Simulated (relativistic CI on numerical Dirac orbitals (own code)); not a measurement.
# Line list: Electric-dipole lines, Lr XXXVI

Calculated at this level of theory: Dirac-Coulomb-Breit CI, separate exchange-only KLI orbitals for each configuration, model QED (radiative potential, 1s self-energy scaled to tabulated hydrogen-like ionisation energies), unscaled Slater integrals (own radial code, finite nucleus).

CI space (outside the closed core [Kr] 4d10 4f14): 5s²5p⁶, 5s²5p⁵5d, 5s²5p⁵5f, 5s5p⁶5d, 5s²5p⁵5g, 5s5p⁶5f, 5s²5p⁵6s, 5s5p⁶5g, 5p⁶5d², 5p⁵5d³, 5p⁵5d²5f, 5p⁵5d²5g, 5p⁵5d²6s. Double excitations out of closed p, d and f shells are left out; levels of such configurations are missing from the list, as are those of other unlisted configurations, and high levels can miss mixing partners.

| λ vac (Å) | Lower | Upper | A (s⁻¹) | E lower (eV) | E upper (eV) |
| --- | --- | --- | --- | --- | --- |
| 42.062 | 5s²5p⁶ ¹S0 [1] | 5s²5p⁵5d ¹P°1 [11] | 4.59e+12 | 0.00 | 294.76 |
| 42.199 | 5p⁶5d² ¹G4 [59] | 5p⁵5d³ ¹G°4 [148] | 4.91e+12 | 796.94 | 1090.75 |
| 49.371 | 5s²5p⁵5d ¹D°2 [7] | 5s5p⁶5d ¹D2 [27] | 1.22e+12 | 161.36 | 412.49 |
| 49.808 | 5s²5p⁵5d ³P°1 [3] | 5s5p⁶5d ³D1 [22] | 1.64e+12 | 135.60 | 384.53 |
| 49.902 | 5s²5p⁵5d ³F°3 [4] | 5s5p⁶5d ³D2 [23] | 1.90e+12 | 137.41 | 385.87 |
| 49.990 | 5s²5p⁵5g ³H°6 [34] | 5s5p⁶5g ³G5 [52] | 1.77e+12 | 509.34 | 757.36 |
| 50.038 | 5s²5p⁵5f ³G5 [18] | 5s5p⁶5f ³F°4 [44] | 1.72e+12 | 343.07 | 590.84 |
| 50.077 | 5s²5p⁵5f ³G4 [16] | 5s5p⁶5f ³F°3 [43] | 1.74e+12 | 338.79 | 586.38 |
| 50.084 | 5s²5p⁵5d ³F°4 [6] | 5s5p⁶5d ³D3 [26] | 1.70e+12 | 159.36 | 406.91 |
| 51.349 | 5s²5p⁵5d ³D°3 [8] | 5s5p⁶5d ³D3 [26] | 8.67e+11 | 165.45 | 406.91 |
| 61.116 | 5s²5p⁵5d ³F°2 [10] | 5s²5p⁵5f ³G3 [28] | 1.21e+12 | 280.46 | 483.33 |
| 61.288 | 5s²5p⁵5d ³D°2 [5] | 5s²5p⁵5f ³F3 [17] | 9.46e+11 | 138.44 | 340.74 |
| 61.568 | 5s²5p⁵5d ³F°3 [4] | 5s²5p⁵5f ³G4 [16] | 1.19e+12 | 137.41 | 338.79 |
| 61.679 | 5s²5p⁵5d ³P°1 [3] | 5s²5p⁵5f ³D2 [15] | 5.97e+11 | 135.60 | 336.61 |
| 61.835 | 5s5p⁶5d ³D2 [23] | 5s5p⁶5f ³F°3 [43] | 1.28e+12 | 385.87 | 586.38 |
| 63.970 | 5s²5p⁵5d ¹P°1 [11] | 5s²5p⁵5f ³F2 [29] | 1.02e+12 | 294.76 | 488.58 |
| 67.088 | 5s²5p⁵5d ³P°2 [12] | 5s²5p⁵5f ³D3 [30] | 1.11e+12 | 306.04 | 490.85 |
| 67.405 | 5s5p⁶5d ³D3 [26] | 5s5p⁶5f ³F°4 [44] | 1.04e+12 | 406.91 | 590.84 |
| 67.489 | 5s²5p⁵5d ³F°4 [6] | 5s²5p⁵5f ³G5 [18] | 1.00e+12 | 159.36 | 343.07 |
| 67.586 | 5s²5p⁵5d ¹D°2 [7] | 5s²5p⁵5f ¹F3 [19] | 7.85e+11 | 161.36 | 344.81 |
| 67.670 | 5s²5p⁵5d ³F°3 [13] | 5s²5p⁵5f ³G4 [31] | 9.99e+11 | 307.73 | 490.95 |
| 67.831 | 5s²5p⁵5d ³D°3 [8] | 5s²5p⁵5f ³F4 [20] | 9.13e+11 | 165.45 | 348.24 |
| 68.067 | 5s5p⁶5d ¹D2 [27] | 5s5p⁶5f ¹F°3 [45] | 1.09e+12 | 412.49 | 594.64 |
| 68.966 | 5s²5p⁶ ¹S0 [1] | 5s²5p⁵5d ¹P°1 [9] | 1.50e+12 | 0.00 | 179.78 |
| 72.066 | 5s²5p⁵5f ³G3 [28] | 5s²5p⁵5g ³H°4 [46] | 8.04e+11 | 483.33 | 655.37 |
| 72.397 | 5s²5p⁵5f ³G4 [16] | 5s²5p⁵5g ³H°5 [35] | 7.95e+11 | 338.79 | 510.04 |
| 74.567 | 5s²5p⁵5f ³G5 [18] | 5s²5p⁵5g ³H°6 [34] | 7.61e+11 | 343.07 | 509.34 |
| 74.604 | 5s²5p⁵5f ³D3 [30] | 5s²5p⁵5g ³F°4 [48] | 8.59e+11 | 490.85 | 657.04 |
| 74.661 | 5s²5p⁵5f ³G4 [31] | 5s²5p⁵5g ³H°5 [47] | 7.61e+11 | 490.95 | 657.01 |
| 74.735 | 5s²5p⁵5f ³F4 [20] | 5s²5p⁵5g ³G°5 [38] | 7.26e+11 | 348.24 | 514.14 |

Terms are leading LS components. Brackets give the number of a level in order of energy, since labels repeat. The list gives strong lines, with weight on those to low levels, without lines whose two gauges differ by over a factor of 2.5, among the lowest 200 of 1252 levels, so that lines to higher ones, which can be the strongest, are missing. Levels whose partners in the same complex of configurations lie outside the list can be far off, and so can their lines. Rates are taken at the computed energies, electric ones in the length gauge.

At this charge energies of transitions that change n are usually good to better than 1 %, and those within a shell (Δn = 0) to a few per cent.

LS names give the leading component of a level, which can be under half, so a name can repeat, a term be missing and a line seem to break the LS rules.

The run behind this took 1.6 s on one thread of Arm Neoverse V1. The host was shared with other jobs.
